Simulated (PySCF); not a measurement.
## Stretching LiAt

Set-up: PySCF, scalar-relativistic core potentials, basis sets Li aug-cc-pVDZ, At aug-cc-pVDZ-PP with ECP60. Energies in eV from Li + At in their ground configurations at the same level. State: ¹Σ⁺ (singlet), closed shell.

All columns are BP86. A positive dipole means Li(−)At(+).

```tsv
R (Å)	E (eV)	μ (D)	Mulliken charge on Li (basis-dependent)	HOMO (eV)	LUMO (eV)	Mayer bond order	⟨S²⟩
2.153	-2.964	-5.77	-0.21	-5.55	-1.68	1.70	0.00
2.254	-3.230	-6.12	-0.12	-5.43	-1.72	1.58	0.00
2.354	-3.383	-6.49	-0.03	-5.32	-1.77	1.47	0.00
2.429	-3.441	-6.77	0.03	-5.24	-1.82	1.40	0.00
2.504	-3.462	-7.06	0.08	-5.17	-1.86	1.33	0.00
2.579	-3.454	-7.36	0.14	-5.10	-1.92	1.26	0.00
2.679	-3.408	-7.76	0.22	-5.01	-1.99	1.18	0.00
2.804	-3.310	-8.27	0.31	-4.90	-2.10	1.08	0.00
2.955	-3.155	-8.89	0.40	-4.78	-2.23	0.97	0.00
3.155	-2.915	-9.73	0.49	-4.63	-2.43	0.85	0.00
```

A fit through these points gives, at Re = 2.518 Å, μ = -7.12 D and dμ/dR = -3.91 D/Å; the reduced mass is 6.789 u.

Q: How strong is the fundamental in the double-harmonic approximation, I = 42.26·(dμ/dR)²/μred km/mol?

A: I = 42.26·(-3.91)²/6.789 = 95.2 km/mol at BP86.

These are scalar-relativistic numbers at best; spin–orbit coupling would shift them, the dissociation energy most.
